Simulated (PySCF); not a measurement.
Potential energy surface of CF3 (anion, charge -1), singlet: umbrella (inversion) coordinate, bond length relaxed. Scanned: angle between the C-F bonds and the threefold axis (90 = planar). Other coordinates (C-F bond length) were minimised at PBE0/def2-TZVP.

Levels of theory: RKS-BP86/6-31G* = PySCF with restricted BP86/6-31G*, spherical d; RKS-B3LYP/6-31G* = PySCF with restricted B3LYP/6-31G*, spherical d; RKS-M06-2X/6-31G* = restricted M06-2X/6-31G*, spherical d run with PySCF 2.14.0; CCSD(T) on RHF/aug-cc-pVDZ, 4 core orbitals frozen (PySCF).

Energies relative to the lowest point of each profile, in kcal/mol; the last columns give the difference from CCSD(T):

```
a / °  RKS-BP86/6-31G*  RKS-B3LYP/6-31G*  RKS-M06-2X/6-31G*  CCSD(T)  RKS-BP86/6-31G* − CCSD(T)  RKS-B3LYP/6-31G* − CCSD(T)  RKS-M06-2X/6-31G* − CCSD(T)
-----  ---------------  ----------------  -----------------  -------  -------------------------  --------------------------  ---------------------------
99                   —              72.7                  —     65.2                          —                         7.5                            —
102               55.9              55.9               57.0     48.6                        7.3                         7.4                          8.4
105               39.2              39.1               40.1     33.6                        5.6                         5.6                          6.6
108               24.7              24.5               25.2     20.8                        3.9                         3.7                          4.4
111               13.1              12.7               13.2     10.7                        2.4                         2.0                          2.5
114                4.9               4.5                4.6      3.6                        1.3                         0.8                          1.0
117                0.4               0.1                0.1      0.0                        0.4                         0.1                          0.1
120                0.0               0.0                0.0      0.1                       -0.1                        -0.1                         -0.1
123                4.0               4.6                4.8      4.5                       -0.5                         0.1                          0.3
126               12.8              14.3               14.9     13.5                       -0.7                         0.7                          1.4
129               26.8              29.5               31.0     27.6                       -0.8                         1.9                          3.3
132               46.4              50.7               53.5     47.2                       -0.8                         3.5                          6.4
```

RKS-BP86/6-31G* is furthest from CCSD(T) at 102 (7.3 kcal/mol, above); its mean absolute difference over the points is 2.2 kcal/mol.

RKS-B3LYP/6-31G* is furthest from CCSD(T) at 99 (7.5 kcal/mol, above); its mean absolute difference over the points is 2.8 kcal/mol.

RKS-M06-2X/6-31G* is furthest from CCSD(T) at 102 (8.4 kcal/mol, above); its mean absolute difference over the points is 3.1 kcal/mol.

A dash means that the run gave no value there, or that the column was ended at a point which the program doubted or which failed a test of continuity chosen for this set; such a test can also cut sound points.

The scan ran from 90.0 to 132.0; beyond the range shown the relaxed coordinates jump or full CI changes its symmetry label.
